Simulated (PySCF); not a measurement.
**How the electrostatic solvation energy scales with the dielectric constant**

System: HBF, charge +1, singlet, geometry from GFN2-xTB (a state made from the parent by changing its charge). Level: HF/def2-TZVP (PySCF). Sums are taken with unrounded values, so a last digit can differ.

IEF-PCM at a fixed geometry gives E(solvent) - E(gas) = -70.35 kcal/mol in dimethylsulfoxide (ε = 46.826). Other solvents: 2-propanol (ε = 19.264), dichloromethane (ε = 8.93), toluene (ε = 2.3741).

Question: Estimate the other solvents by scaling with f(ε) = 1 - 1/ε (Born, for a charge).

Answer: f = 0.9786 for dimethylsulfoxide; each estimate is -70.35 × f(ε)/0.9786.
| solvent | f(ε) | estimate (kcal/mol) | IEF-PCM run (kcal/mol) |
|---|---|---|---|
| 2-propanol | 0.9481 | -68.15 | -68.14 |
| dichloromethane | 0.8880 | -63.83 | -63.79 |
| toluene | 0.5788 | -41.60 | -41.49 |
A sphere with this energy has the Born radius q²f/(2|ΔE|) = 2.31 Å. Cavity and dispersion terms are in neither column.
